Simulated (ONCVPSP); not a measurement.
**Logarithmic derivatives: Nb, ONCV**

```
Element                 : Nb (Z = 41)
Generator               : ONCVPSP 4.0.1
Type                    : optimised norm-conserving Vanderbilt (ONCV)
Functional              : PBE
Relativity              : fully relativistic
Frozen core             : [Ar] 3d10
Valence charge          : 13
Reference configuration : 4s2 4p6 4d2 (charge +3)
Partial waves           : 4s: rc 1.60 bohr, ncon 4, nbas 9, qcut 6.5 1/bohr, 2 projectors, debl 2.7 Ha; 4p: rc 1.95 bohr, ncon 5, nbas 10, qcut 7.2 1/bohr, 2 projectors, debl 2.6 Ha; 4d: rc 2.40 bohr, ncon 3, nbas 7, qcut 7.6 1/bohr, 2 projectors, debl 3.2 Ha
Local potential         : polynomial inside 1.10 bohr (lpopt 5, dvloc0 0 Ha)
Core correction         : Teter function, fcfact 4.5, rcfact 1.7
```

Open shells are filled in proportion to 2j + 1.

In the s channel the program set the typed energies aside and used -3.267, 0.250 Ha.

The phase is arctan(r·R′/R) of the radial function R(r), unwrapped; energies in Ha, scanned from -5 to 5 Ha. A pole is an energy at which the radial function vanishes at the test radius. The pseudo phase is shifted by a multiple of π to meet the all-electron one at the reference energy, and phase errors are pseudo minus all-electron; the curves can meet again beyond the range given. Levels narrower than the energy grid can be missing from the lists of poles.

| channel | radius (bohr) | reference energy (Ha) | poles, all-electron | poles, pseudo | unbroken range about the reference energy with phases within 0.05 rad | phase error 1 Ha above the reference energy (rad) |
| --- | --- | --- | --- | --- | --- | --- |
| s | 1.62 | -3.27 | -2.37 | -2.37, 4.45 | below 4.0 | -0.000 |
| p3/2 | 1.98 | -2.35 | -1.95, 4.17 | -1.95, 4.08 | the whole range | -0.000 |
| p1/2 | 1.98 | -2.43 | -2.07, 4.01 | -2.07, 3.93 | the whole range | -0.000 |
| d5/2 | 2.43 | -1.12 | -0.79, 2.83 | -0.79, 2.83 | the whole range | +0.001 |
| d3/2 | 2.43 | -1.13 | -0.81, 2.80 | -0.81, 2.81 | below 4.9 | +0.001 |

Note: no bound ghost flagged; GHOST(+) flagged for s at 128.4 eV.

Phases in the d3/2 channel:

| E (Ha) | all-electron | pseudo |
| --- | --- | --- |
| -4.96 | 1.399 | 1.399 |
| -4.48 | 1.385 | 1.385 |
| -4.00 | 1.367 | 1.367 |
| -3.52 | 1.343 | 1.343 |
| -3.04 | 1.308 | 1.308 |
| -2.56 | 1.252 | 1.252 |
| -2.08 | 1.133 | 1.133 |
| -1.60 | 0.662 | 0.663 |
| -1.12 | -1.247 | -1.247 |
| -0.64 | -1.663 | -1.663 |
| -0.16 | -1.903 | -1.902 |
| 0.32 | -2.500 | -2.494 |
| 0.80 | -3.983 | -3.979 |
| 1.28 | -4.428 | -4.428 |
| 1.76 | -4.573 | -4.573 |
| 2.24 | -4.650 | -4.650 |
| 2.72 | -4.704 | -4.704 |
| 3.20 | -4.752 | -4.751 |
| 3.68 | -4.806 | -4.804 |
| 4.16 | -4.885 | -4.880 |
| 4.64 | -5.062 | -5.045 |

The ONCVPSP run behind this took 5.4 s on one thread (processor not recorded).
